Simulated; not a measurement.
Reaction (substitution at a C–Zn bond): `O[CH2][ZnH]` + `[GeH3][TeH]` → `OC[Te][GeH3]` + `[ZnH2]`

Computed with an electronic-structure code on PBE0-D4/def2-TZVP structures; ΔE is electronic, products minus reactants. CBS: MP2 limit from def2 TZ/QZ plus the TZ coupled-cluster correction, frozen cores. DFT in def2-TZVPP. Elements past krypton have def2 core potentials. For Ge, Te outer-core shells are correlated without core-valence functions, which leaves a few kJ/mol of doubt a bond. Scalar relativity is left out up to krypton. Each species was taken in one conformer, which may not be the lowest.

`O[CH2][ZnH]`:

Cartesian coordinates in Å:
```
O -1.431 0.431 0.194
C -0.040 0.329 0.526
Zn 1.042 -0.440 -0.936
H -1.798 -0.454 0.155
H 0.097 -0.186 1.486
H 0.295 1.357 0.696
H 1.837 -1.038 -2.121
```

`[GeH3][TeH]`:

```xyz
6

Ge   -0.378   -0.098   -0.540
Te    0.930   -0.735    1.564
H     0.555    0.523   -1.590
H    -0.962   -1.416   -1.066
H    -1.507    0.883   -0.197
H     1.363    0.843    1.829
```

`OC[Te][GeH3]`:

Cartesian coordinates in Å:
```
O 0.245 2.255 0.491
C 0.973 1.092 0.690
Te -0.142 -0.552 1.606
Ge -0.832 -1.562 -0.631
H -0.496 2.070 -0.093
H 1.413 0.687 -0.226
H 1.768 1.317 1.400
H -1.673 -0.561 -1.446
H 0.414 -1.935 -1.452
H -1.670 -2.813 -0.339
```

`[ZnH2]`:

Cartesian coordinates in Å:
```
Zn 0.000 0.000 0.000
H -0.425 -0.992 1.105
H 0.425 0.992 -1.105
```

| level | ΔE (kcal/mol) | difference from CCSD(T)/CBS |
| --- | --- | --- |
| ωB97X-V | -1.5 | 0.9 |
| ωB97M-V | -1.7 | 0.7 |
| PBE | -1.5 | 0.9 |
| r2SCAN | -2.2 | 0.2 |
| PBE0 | -1.4 | 1.0 |
| CCSD/def2-TZVPP | -1.4 | 1.0 |
| HF/def2-QZVPP | -1.3 | 1.1 |
| MP2/def2-QZVPP | -2.8 | -0.4 |
| SCS-MP2/def2-QZVPP | -2.4 | 0.0 |
| MP2/CBS(def2) | -3.0 | -0.6 |
| CCSD(T)/CBS | -2.4 | 0 |

Largest T1 diagnostic among the species: 0.016.

The D4 term adds −2.0 kcal/mol with B3LYP and −1.1 kcal/mol with PBE0; it sums over pairs of atoms, weighted by their polarisabilities, and B3LYP, whose exchange is more repulsive, gets the larger term.

B3LYP here is the variant with VWN-RPA as its local correlation; programs differ in this.

Wall times of runs on species here (3 to 10 atoms): PBE0-D4/def2-TZVPP single point (4 runs), 0.75 to 3 s each on 2 to 4 threads; wB97X-V/def2-TZVPP single point (4 runs), 1.9 to 8.5 s each on 2 to 4 threads; wB97M-V/def2-TZVPP single point (4 runs), 2.7 to 13 s each on 2 to 4 threads; MP2/def2-QZVPP single point (2 runs), 11 to 13 s each on 2 to 4 threads; PBE0-D4/def2-TZVP vibrational analysis (3 runs), 9 to 85 s each on 2 threads; CCSD(T)/def2-TZVPP single point (2 runs), 43 s to 2.2 min each on 2 to 4 threads. They ran on AMD EPYC 9R45 or Arm Neoverse V1 (where recorded). Some hosts were shared with other jobs. The program was a development build.
